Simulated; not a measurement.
Reactions of `O=C(O)O[SiH2][SiH3]`.

Calculated with an electronic-structure code (gas phase, PBE0-D4/def2-TZVP geometries, no zero-point term in ΔE). CCSD(T)/CBS adds triple-zeta CCSD(T) − MP2 to the extrapolated MP2 energy (def2 sets, frozen cores). This one scheme is used for every species. Functionals use def2-TZVPP. Elements past krypton have def2 core potentials. For Br, Cd outer-core shells are correlated without core-valence functions, which leaves a few kJ/mol of doubt a bond. Scalar relativity is left out up to krypton. One conformer a species, not always the lowest.

```json
{"reaction": "`O=C(O)O[SiH2][SiH3]` + `[OH][Cd][OH]` → `[OH][Cd][O][SiH3]` + `O=C(O)O[SiH3]`", "PBE-D4 (kJ/mol)": "-77", "CCSD(T)/CBS(def2) (kJ/mol)": "-106"}
{"reaction": "`O=C(O)O[SiH2][SiH3]` + `CBO` → `CBOC(=O)O` + `O[SiH2][SiH3]`", "PBE-D4 (kJ/mol)": "34", "CCSD(T)/CBS(def2) (kJ/mol)": "32"}
{"reaction": "`O=C(O)O[SiH2][SiH3]` + `N[SiH](N)N` → `N[SiH](N)N[SiH3]` + `O=C(O)O[SiH3]`", "PBE-D4 (kJ/mol)": "-36", "CCSD(T)/CBS(def2) (kJ/mol)": "-56"}
{"reaction": "`O=C(O)O[SiH2][SiH3]` + HBr → `[SiH3][SiH2]Br` + `O=C(O)O`", "PBE-D4 (kJ/mol)": "-21", "CCSD(T)/CBS(def2) (kJ/mol)": "-13"}
{"reaction": "`O=C(O)O[SiH2][SiH3]` + `CC=N` → `C/C=N\\[SiH3]` + `O=C(O)O[SiH3]`", "PBE-D4 (kJ/mol)": "-15", "CCSD(T)/CBS(def2) (kJ/mol)": "-30"}
{"reaction": "`O=C(O)O[SiH2][SiH3]` + `CNCN` → `CNC(N)[SiH3]` + `O=C(O)O[SiH3]`", "PBE-D4 (kJ/mol)": "32", "CCSD(T)/CBS(def2) (kJ/mol)": "23"}
{"reaction": "`O=C(O)O[SiH2][SiH3]` + `C[NH][AlH][OH]` → `C[NH][AlH][O][SiH3]` + `O=C(O)O[SiH3]`", "PBE-D4 (kJ/mol)": "-86", "CCSD(T)/CBS(def2) (kJ/mol)": "-114"}
{"reaction": "`O=C(O)O[SiH2][SiH3]` + `[CH3][AlH][OH]` → `[CH3][AlH][O][SiH2][SiH3]` + `O=C(O)O`", "PBE-D4 (kJ/mol)": "-23", "CCSD(T)/CBS(def2) (kJ/mol)": "-22"}
{"reaction": "`O=C(O)O[SiH2][SiH3]` + CH₃OH → `COC(=O)O` + `O[SiH2][SiH3]`", "PBE-D4 (kJ/mol)": "-12", "CCSD(T)/CBS(def2) (kJ/mol)": "-12"}
{"reaction": "`O=C(O)O[SiH2][SiH3]` + `[NH2][Al]([NH2])[OH]` → `[NH2][Al]([NH2])[O][SiH3]` + `O=C(O)O[SiH3]`", "PBE-D4 (kJ/mol)": "-86", "CCSD(T)/CBS(def2) (kJ/mol)": "-114"}
```

Largest T1 diagnostic: 0.017, for `[OH][Cd][OH]`.

Wall times of runs on species here (2 to 15 atoms): PBE-D4/def2-TZVPP single point (24 runs), 0.5 to 4.3 s each on 2 to 4 threads, plus one NVIDIA H100 GPU for one of the runs; PBE0-D4/def2-TZVPP single point (24 runs), 0.5 to 6 s each on 2 to 4 threads, plus one NVIDIA H100 GPU for one of the runs; CCSD(T)/def2-TZVPP single point (24 runs), 0.89 s to 18 min each on 2 to 4 threads, plus one NVIDIA H100 GPU for 3 of the runs; PBE0-D4/def2-TZVP vibrational analysis (18 runs), 3.5 s to 2.9 min each on 2 to 4 threads. They ran on various AMD EPYC, Arm Neoverse and Intel Xeon processors (where recorded). Some hosts and some GPUs were shared with other jobs. The program was a development build.
